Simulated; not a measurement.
Mc I, configuration [Rn] 5f14 6d10 7s1.75 7p3.25 (fractional occupations, a model configuration).

All-electron calculation, scalar-relativistic Kohn-Sham, r2SCAN, spin-unpolarised, spherical densities, finite nucleus; meta-GGA in the generalised Kohn-Sham scheme; Fermi nuclear charge, rms radius 6.1 fm (estimated from 0.836 A^(1/3) + 0.57 fm). Program: a radial shooting solver on a logarithmic mesh with Libxc functionals.

Energy parts (eV):
| part | energy |
|---|---|
| total | -1372353.45 |
| kinetic | 1862580.17 |
| electron-nucleus | -3698448.68 |
| Hartree | 483040.27 |
| exchange-correlation | -19525.21 |

Orbitals (lengths in bohr, moments of r in powers of bohr; <r^-3> diverges for s and p1/2; r(90%) holds 90 % of the orbital's charge):
| orbital | occ. | eigenvalue (eV) | <r> | <r^-3> | <r^4> | r(90%) |
|---|---|---|---|---|---|---|
| 1s | 2 | -207057.2 | 0.009298 | - | 5.219e-08 | 0.0179 |
| 2s | 2 | -42785.77 | 0.03909 | - | 6.219e-06 | 0.0621 |
| 2p | 6 | -31480.79 | 0.04012 | 132500 | 8.056e-06 | 0.0662 |
| 3s | 2 | -11570.62 | 0.1025 | - | 0.0002231 | 0.152 |
| 3p | 6 | -8561.243 | 0.1131 | 35360 | 0.0003486 | 0.170 |
| 3d | 10 | -6833.927 | 0.1048 | 2962 | 0.0002852 | 0.162 |
| 4s | 2 | -3366.181 | 0.2185 | - | 0.004143 | 0.312 |
| 4p | 6 | -2392.462 | 0.2475 | 10410 | 0.006991 | 0.356 |
| 4d | 10 | -1733.517 | 0.2561 | 826.1 | 0.008557 | 0.376 |
| 4f | 14 | -1136.705 | 0.2425 | 193.3 | 0.007660 | 0.368 |
| 5s | 2 | -902.7900 | 0.4306 | - | 0.05938 | 0.605 |
| 5p | 6 | -578.9132 | 0.5009 | 2999 | 0.1108 | 0.707 |
| 5d | 10 | -335.7888 | 0.5623 | 213.8 | 0.1860 | 0.808 |
| 5f | 14 | -114.2820 | 0.6557 | 38.19 | 0.4026 | 0.980 |
| 6s | 2 | -179.3940 | 0.8647 | - | 0.9667 | 1.21 |
| 6p | 6 | -88.4407 | 1.080 | 643.7 | 2.435 | 1.53 |
| 6d | 10 | -22.9638 | 1.466 | 29.93 | 9.816 | 2.17 |
| 7s | 1.75 | -19.4439 | 2.057 | - | 34.45 | 2.98 |
| 7p | 3.25 | -4.5246 | 3.226 | 55.48 | 239.7 | 4.85 |

The highest occupied level is 7p at -4.525 eV. The electron density at the nucleus is 5.382e+07 e/bohr^3 (large components only). The density falls to 0.001 e/bohr^3 at r = 4.95 bohr. Summed over all electrons, <r^2> = 96.41 bohr^2, which gives a Langevin (diamagnetic) susceptibility term of -76.4 x 10^-6 cm^3/mol.

Timing: the calculation behind this took 0.19 s of wall time on one thread (processor not recorded).
